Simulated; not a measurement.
**Nudged elastic band run: FGe$_{2}$H$_{7}$S**

The input (input.yaml):

```yaml
crystal:
  periodic: [false, false, false]
  atoms:
    - { symbol: Ge, position_ang: [0.349101, -0.033158, 0.075954] }
    - { symbol: Ge, position_ang: [0.223388, -0.215781, 2.497499] }
    - { symbol: H, position_ang: [-0.624406, -1.426543, 2.90326] }
    - { symbol: H, position_ang: [1.629058, -0.379499, 3.080759] }
    - { symbol: H, position_ang: [-0.417402, 1.040919, 3.097449] }
    - { symbol: F, position_ang: [2.042654, -0.193465, -0.324996] }
    - { symbol: H, position_ang: [-0.058265, 1.333439, -0.47478] }
    - { symbol: H, position_ang: [-0.340213, -1.17316, -0.674592] }
    - { symbol: S, position_ang: [-3.141645, 0.240032, 0.65695] }
    - { symbol: H, position_ang: [-3.410208, -0.95437, 1.204423] }
    - { symbol: H, position_ang: [-3.26136, 0.888786, 1.824674] }
basis:
  gaussian: { orbitals: def2-SVP }
hamiltonian:
  xc: { name: BHLYP }
neb:
  order_check: false
  images: 7
  f_tol: 0.05
  max_iterations: 60
  final_atoms:
    - { symbol: Ge, position_ang: [-0.5887666, 0.24967596, -0.87908551] }
    - { symbol: Ge, position_ang: [-0.13380407, -0.42455312, 3.4831075] }
    - { symbol: H, position_ang: [-0.41094573, -0.92977285, 4.9057958] }
    - { symbol: H, position_ang: [1.20938575, -0.97895305, 3.01221145] }
    - { symbol: H, position_ang: [-0.12050575, 1.10160189, 3.4871863] }
    - { symbol: F, position_ang: [0.3792209, 0.55351155, 0.53686559] }
    - { symbol: H, position_ang: [-0.06865837, 1.18376551, -1.96261266] }
    - { symbol: H, position_ang: [-0.41741941, -1.23844459, -1.15683503] }
    - { symbol: S, position_ang: [-2.68115261, 0.80039757, -0.46312524] }
    - { symbol: H, position_ang: [-2.92233024, -0.25375299, 0.33121047] }
    - { symbol: H, position_ang: [-1.25432186, -0.93627589, 2.57188133] }
  initial_path:
    images:
      - { positions_ang: [[0.349101, -0.033158, 0.075954], [0.223388, -0.215781, 2.497499], [-0.624406, -1.426543, 2.90326], [1.629058, -0.379499, 3.080759], [-0.417402, 1.040919, 3.097449], [2.042654, -0.193465, -0.324996], [-0.058265, 1.333439, -0.47478], [-0.340213, -1.17316, -0.674592], [-3.141645, 0.240032, 0.65695], [-3.410208, -0.95437, 1.204423], [-3.26136, 0.888786, 1.824674]] }
      - { positions_ang: [[0.2616298, -0.0149629, 0.05764638], [0.1658593, -0.16027323, 2.5612529], [-0.81482405, -1.19113309, 2.992698], [1.49711773, -0.52239981, 3.12575172], [-0.24771489, 1.13967002, 3.14505781], [1.92785522, -0.11833761, -0.38186619], [-0.23809284, 1.32051094, -0.48111499], [-0.42533109, -1.19132834, -0.63859046], [-2.96139377, 0.1643353, 0.69281556], [-3.34279138, -0.95431739, 0.9023117], [-2.83161203, 0.65543611, 1.89063757]] }
      - { positions_ang: [[0.1741586, 0.0032322, 0.03933876], [0.10833061, -0.10476547, 2.6250068], [-1.0052421, -0.95572318, 3.082136], [1.36517746, -0.66530063, 3.17074445], [-0.07802779, 1.23842104, 3.19266663], [1.81305644, -0.04321022, -0.43873639], [-0.41792068, 1.30758289, -0.48744998], [-0.51044918, -1.20949667, -0.60258892], [-2.78114255, 0.0886386, 0.72868112], [-3.27537475, -0.95426477, 0.6002004], [-2.40186405, 0.42208622, 1.95660113]] }
      - { positions_ang: [[0.08668739, 0.02142731, 0.02103114], [0.05080191, -0.0492577, 2.6887607], [-1.19566015, -0.72031328, 3.171574], [1.23323719, -0.80820144, 3.21573717], [0.09165932, 1.33717206, 3.24027544], [1.69825766, 0.03191716, -0.49560658], [-0.59774852, 1.29465483, -0.49378497], [-0.59556727, -1.22766501, -0.56658737], [-2.60089132, 0.01294189, 0.76454667], [-3.20795813, -0.95421216, 0.2980891], [-1.97211608, 0.18873632, 2.0225647]] }
      - { positions_ang: [[-0.00078381, 0.03962241, 0.00272353], [-0.00672678, 0.00625007, 2.7525146], [-1.3860782, -0.48490337, 3.261012], [1.10129692, -0.95110225, 3.26072989], [0.26134642, 1.43592309, 3.28788426], [1.58345887, 0.10704455, -0.55247678], [-0.77757636, 1.28172677, -0.50011996], [-0.68068536, -1.24583334, -0.53058583], [-2.4206401, -0.06275481, 0.80041223], [-3.14054151, -0.95415954, -0.0040222], [-1.54236811, -0.04461357, 2.08852826]] }
      - { positions_ang: [[-0.14777951, 0.0921358, -0.21772873], [-0.03849611, -0.10145073, 2.93516283], [-1.14229509, -0.59612074, 3.67220795], [1.12831913, -0.95806495, 3.19860028], [0.16588338, 1.35234279, 3.33770977], [1.28239938, 0.2186613, -0.28014119], [-0.60034686, 1.25723646, -0.86574313], [-0.61486887, -1.24398615, -0.68714813], [-2.48576822, 0.15303329, 0.48452786], [-3.08598869, -0.7790579, 0.07978597], [-1.47035654, -0.26752915, 2.20936653]] }
      - { positions_ang: [[-0.29477521, 0.14464919, -0.43818099], [-0.07026543, -0.20915153, 3.11781105], [-0.89851197, -0.70733811, 4.0834039], [1.15534133, -0.96502765, 3.13647067], [0.07042034, 1.26876249, 3.38753528], [0.98133989, 0.33027805, -0.00780559], [-0.42311736, 1.23274614, -1.23136631], [-0.54905239, -1.24213897, -0.84371043], [-2.55089635, 0.36882138, 0.16864349], [-3.03143588, -0.60395626, 0.16359413], [-1.39834498, -0.49044473, 2.33020479]] }
      - { positions_ang: [[-0.4417709, 0.19716257, -0.65863325], [-0.10203475, -0.31685232, 3.30045928], [-0.65472885, -0.81855548, 4.49459985], [1.18236354, -0.97199035, 3.07434106], [-0.0250427, 1.18518219, 3.43736079], [0.68028039, 0.4418948, 0.26453], [-0.24588787, 1.20825582, -1.59698948], [-0.4832359, -1.24029178, -1.00027273], [-2.61602448, 0.58460947, -0.14724088], [-2.97688306, -0.42885462, 0.2474023], [-1.32633342, -0.71336031, 2.45104306]] }
      - { positions_ang: [[-0.5887666, 0.24967596, -0.87908551], [-0.13380407, -0.42455312, 3.4831075], [-0.41094573, -0.92977285, 4.9057958], [1.20938575, -0.97895305, 3.01221145], [-0.12050575, 1.10160189, 3.4871863], [0.3792209, 0.55351155, 0.53686559], [-0.06865837, 1.18376551, -1.96261266], [-0.41741941, -1.23844459, -1.15683503], [-2.68115261, 0.80039757, -0.46312524], [-2.92233024, -0.25375299, 0.33121047], [-1.25432186, -0.93627589, 2.57188133]] }
```

Run as:

```bash
$ dft run input.yaml --threads 4 --pin off --max-ram 5120MiB --backend cpu --events-out ev --progress --plain --runs-dir out
```

Output, in part (warnings, iteration lines, the closing report on the highest movable image, with atoms numbered from 0):

```
NEB end point (image 0): max|allowed force component| = 2.165e-2 eV/Å (the criterion of neb.relax_end_points is 1.000e-2)
NEB end point (image 8): max|allowed force component| = 2.380e-2 eV/Å (the criterion of neb.relax_end_points is 1.000e-2)
NEB iter   1: max|band force component| = 3.257e1 eV/Å  barrier→ = 8.8720 eV  barrier← = 9.1430 eV  Δτ_max = 0.2000 Å  (233 SCF iters)
NEB iter   2: max|band force component| = 9.473e0 eV/Å  barrier→ = 4.1103 eV  barrier← = 4.3814 eV  Δτ_max = 0.2000 Å  (228 SCF iters)
NEB iter   3: max|band force component| = 4.709e0 eV/Å  barrier→ = 2.7801 eV  barrier← = 3.0511 eV  Δτ_max = 0.2000 Å  (214 SCF iters)
NEB iter   4: max|band force component| = 2.155e0 eV/Å  barrier→ = 2.1798 eV  barrier← = 2.4508 eV  Δτ_max = 0.1987 Å  (213 SCF iters)
NEB iter   5: max|band force component| = 7.957e-1 eV/Å  barrier→ = 2.4227 eV  barrier← = 2.6938 eV  Δτ_max = 0.2000 Å  (213 SCF iters)
NEB iter   6: max|band force component| = 2.030e0 eV/Å  barrier→ = 2.5579 eV  barrier← = 2.8290 eV  Δτ_max = 0.1001 Å  (213 SCF iters)
NEB iter   7: max|band force component| = 1.121e0 eV/Å  barrier→ = 2.3613 eV  barrier← = 2.6323 eV  Δτ_max = 0.1011 Å  (217 SCF iters)
NEB iter   8: max|band force component| = 1.297e0 eV/Å  barrier→ = 2.0528 eV  barrier← = 2.3239 eV  CI = image 4  Δτ_max = 0.2000 Å  (216 SCF iters)
NEB iter   9: max|band force component| = 1.020e0 eV/Å  barrier→ = 2.4031 eV  barrier← = 2.6741 eV  CI = image 4  Δτ_max = 0.2000 Å  (211 SCF iters)
NEB iter  10: max|band force component| = 1.127e0 eV/Å  barrier→ = 2.6685 eV  barrier← = 2.9395 eV  CI = image 4  Δτ_max = 0.1012 Å  (221 SCF iters)
NEB iter  11: max|band force component| = 8.686e-1 eV/Å  barrier→ = 2.5898 eV  barrier← = 2.8609 eV  CI = image 4  Δτ_max = 0.2000 Å  (217 SCF iters)
NEB iter  12: max|band force component| = 7.125e-1 eV/Å  barrier→ = 2.5020 eV  barrier← = 2.7731 eV  CI = image 4  Δτ_max = 0.1884 Å  (216 SCF iters)
NEB iter  13: max|band force component| = 5.152e-1 eV/Å  barrier→ = 2.4871 eV  barrier← = 2.7581 eV  CI = image 4  Δτ_max = 0.0829 Å  (215 SCF iters)
NEB iter  14: max|band force component| = 2.124e-1 eV/Å  barrier→ = 2.4386 eV  barrier← = 2.7096 eV  CI = image 4  Δτ_max = 0.0613 Å  (210 SCF iters)
NEB iter  15: max|band force component| = 1.116e-1 eV/Å  barrier→ = 2.4322 eV  barrier← = 2.7033 eV  CI = image 4  Δτ_max = 0.0527 Å  (220 SCF iters)
NEB iter  16: max|band force component| = 1.101e-1 eV/Å  barrier→ = 2.4284 eV  barrier← = 2.6995 eV  CI = image 4  Δτ_max = 0.0737 Å  (218 SCF iters)
NEB iter  17: max|band force component| = 2.077e-1 eV/Å  barrier→ = 2.4272 eV  barrier← = 2.6982 eV  CI = image 4  Δτ_max = 0.0369 Å  (219 SCF iters)
NEB iter  18: max|band force component| = 2.097e-1 eV/Å  barrier→ = 2.4267 eV  barrier← = 2.6977 eV  CI = image 4  Δτ_max = 0.0185 Å  (213 SCF iters)
NEB iter  19: max|band force component| = 1.755e-1 eV/Å  barrier→ = 2.4265 eV  barrier← = 2.6975 eV  CI = image 4  Δτ_max = 0.0185 Å  (197 SCF iters)
NEB iter  20: max|band force component| = 1.067e-1 eV/Å  barrier→ = 2.4264 eV  barrier← = 2.6974 eV  CI = image 4  Δτ_max = 0.0185 Å  (196 SCF iters)
NEB iter  21: max|band force component| = 5.810e-2 eV/Å  barrier→ = 2.4263 eV  barrier← = 2.6974 eV  CI = image 4  Δτ_max = 0.0185 Å  (195 SCF iters)
NEB iter  22: max|band force component| = 4.444e-2 eV/Å  barrier→ = 2.4263 eV  barrier← = 2.6974 eV  CI = image 4  Δτ_max = 0.0000 Å  (369 SCF iters)
Total energy: -126679.08135234 eV, -4655.3703735331 hartree
Atom 0 at    -0.367518     0.114197     0.020329 Å, force     0.002415     0.002353     0.001163 eV/Å
Atom 1 at    -0.056877    -0.004702     2.748035 Å, force     0.002187     0.000581     0.007766 eV/Å
Atom 2 at    -1.206103    -0.144573     3.751515 Å, force     0.001774     0.000201    -0.001018 eV/Å
Atom 3 at     0.857651    -1.221321     2.800885 Å, force     0.000227    -0.000602    -0.000474 eV/Å
Atom 4 at     0.677029     1.315265     2.939349 Å, force     0.000951    -0.000510     0.000227 eV/Å
Atom 5 at     1.379160     0.205183     0.368520 Å, force    -0.004549    -0.001366    -0.001823 eV/Å
Atom 6 at    -0.605176     1.506450    -0.520183 Å, force    -0.001272     0.002681    -0.001255 eV/Å
Atom 7 at    -0.395841    -1.200829    -0.727385 Å, force     0.001913    -0.003796    -0.001430 eV/Å
Atom 8 at    -2.946141    -0.048749     0.471848 Å, force     0.002932    -0.002633    -0.001055 eV/Å
Atom 9 at    -2.958440    -1.387728     0.566673 Å, force     0.000186     0.002537    -0.000312 eV/Å
Atom 10 at    -1.387042    -0.005994     1.447014 Å, force    -0.006765     0.000554    -0.001790 eV/Å
Dipole moment:     0.089094    -0.168492     0.181745 e Å
```

The run converged. Neighbouring images differ by up to 2.1 eV, so the band resolves the path poorly. A vibrational analysis at the climbing image gives one clearly imaginary mode, 1215i cm⁻¹: a first-order saddle point. The orbitals stay closed-shell, which can raise the energy where a bond breaks towards radicals; this wasn't checked here.

Final band (atoms are numbered from 1 in the order of the input):

| image | path coordinate (Å) | energy (kcal/mol) | Ge1–Ge2 (Å) | S9–H11 (Å) | Ge1–S9 (Å) |
| --- | --- | --- | --- | --- | --- |
| 0 | 0.00 | 0.0 | 2.43 | 1.34 | 3.55 |
| 1 | 1.31 | 0.3 | 2.43 | 1.34 | 3.59 |
| 2 | 2.62 | 0.4 | 2.43 | 1.34 | 3.58 |
| 3 | 3.93 | 6.5 | 2.45 | 1.34 | 3.29 |
| 4 | 5.24 | 56.0 | 2.75 | 1.84 | 2.62 |
| 5 | 6.48 | 16.4 | 3.46 | 2.42 | 2.27 |
| 6 | 7.73 | -3.2 | 4.12 | 2.79 | 2.21 |
| 7 | 8.97 | -6.2 | 4.55 | 3.57 | 2.20 |
| 8 | 10.21 | -6.3 | 4.44 | 3.78 | 2.20 |

Run time: 9.2 min on 4 threads of Intel(R) Xeon(R) Platinum 8259CL CPU @ 2.50GHz (Skylake/Cascade Lake), with other jobs on the host, peak memory 0.43 GiB.
